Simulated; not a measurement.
Reactions of C2H7FN2Si (`C=C[Si](N)(N)F`).

Computed with an electronic-structure code on PBE0-D4/def2-TZVP structures; ΔE is electronic, products minus reactants. CBS: MP2 limit from def2 TZ/QZ plus the TZ coupled-cluster correction, frozen cores. This one scheme is used for every species. DFT in def2-TZVPP. For Sc outer-core shells are correlated without core-valence functions, which leaves a few kJ/mol of doubt a bond. Scalar relativity is left out up to krypton. One conformer a species, not always the lowest.

```csv
reaction,PBE0-D4 (kcal/mol)
`C=C[Si](N)(N)F` + `[OH][Sc]([OH])[Cl]` → `C=C[Si](N)(N)O` + `[OH][Sc]([F])[Cl]`,-1.2
`C=C[Si](N)(N)F` + `[SiH3]OC1CO1` → `C=C[Si](N)(F)O[SiH3]` + `NC1CO1`,-16.6
`C=C[Si](N)(N)F` + `F[Si](F)(F)S` → `C=CS[Si](F)(F)F` + `N[SiH](N)F`,11.3
`C=C[Si](N)(N)F` + `C#CCO` → `C#CCOC=C` + `N[SiH](N)F`,12.3
`C=C[Si](N)(N)F` + `C=NCF` → `N[Si](N)(F)CF` + `C=CN=C`,5.4
`C=C[Si](N)(N)F` + `[F][Al]([F])[SiH3]` → `N[Si](N)(F)[SiH3]` + `C=[CH][Al]([F])[F]`,4.2
```

(1) Give the CCSD(T)/CBS values in the same order. (An estimate is asked.)

Largest T1 diagnostic: 0.016, for `[OH][Sc]([F])[Cl]`.

Answers

(1) The program gave: 1.1, -17.3, 12.0, 13.6, 6.2, 4.3 kcal/mol.

Wall-clock times of runs on species here: PBE0-D4/def2-TZVP vibrational analysis (13 runs), 42 s to 5.9 min each. They ran on 2 to 4 threads of various AMD EPYC and Arm Neoverse processors (where recorded). Some shared hosts; development build.
